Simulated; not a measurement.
Reactions of CH6AsBOSi, SMILES `BC1O[AsH][SiH2]1`.

Calculated with an electronic-structure code (gas phase, PBE0-D4/def2-TZVP geometries, no zero-point term in ΔE). CCSD(T)/CBS is the MP2 limit (def2-TZVPP, def2-QZVPP) plus CCSD(T) − MP2 in def2-TZVPP, frozen cores. This one scheme is used for every species. Functionals use def2-TZVPP. For As, Ga, Se outer-core shells are correlated without core-valence functions, which leaves a few kJ/mol of doubt a bond. Scalar relativity is left out up to krypton. One conformer a species, not always the lowest.

```
                                                                                      reaction  CCSD(T)/CBS(def2) (kJ/mol)
                                   `BC1O[AsH][SiH2]1` + `C=C=N` → `BN=C=C` + `C1O[AsH][SiH2]1`                           ?
                         `BC1O[AsH][SiH2]1` + `C1N[SiH2]1` → `BN1C[SiH2]1` + `C1O[AsH][SiH2]1`                        -120
                                     `BC1O[AsH][SiH2]1` + `C=CS` → `BSC=C` + `C1O[AsH][SiH2]1`                         -86
`BC1O[AsH][SiH2]1` + `[OH][Ga]([Cl])[O][SiH3]` → `B[O][Ga]([Cl])[O][SiH3]` + `C1O[AsH][SiH2]1`                        -109
 `BC1O[AsH][SiH2]1` + `[SiH3][SiH2]N[SiH2]Cl` → `BN([SiH2][SiH3])[SiH2]Cl` + `C1O[AsH][SiH2]1`                        -100
            `BC1O[AsH][SiH2]1` + `[SiH3][SiH2][SeH]` → `B[Se][SiH2][SiH3]` + `C1O[AsH][SiH2]1`                           ?
```

Problem. Fill in the missing values. (Best estimate.)

Solution. The program gave: `BC1O[AsH][SiH2]1` + `C=C=N` → `BN=C=C` + `C1O[AsH][SiH2]1`: -99.7 kJ/mol; `BC1O[AsH][SiH2]1` + `[SiH3][SiH2][SeH]` → `B[Se][SiH2][SiH3]` + `C1O[AsH][SiH2]1`: -67.9 kJ/mol.

Largest T1 diagnostic: 0.017, for `BN=C=C`.

Wall-clock times of runs on species here (6 to 15 atoms): PBE0-D4/def2-TZVPP single point (14 runs), 0.6 to 8 s each on 2 to 4 threads, plus one NVIDIA H100 GPU for 2 of the runs; CCSD(T)/def2-QZVPP single point (2 runs), 54 s to 5.6 min each on 4 threads. They ran on various AMD EPYC, Arm Neoverse and Intel Xeon processors (where recorded). Some hosts and some GPUs were shared, and the program was a development build.
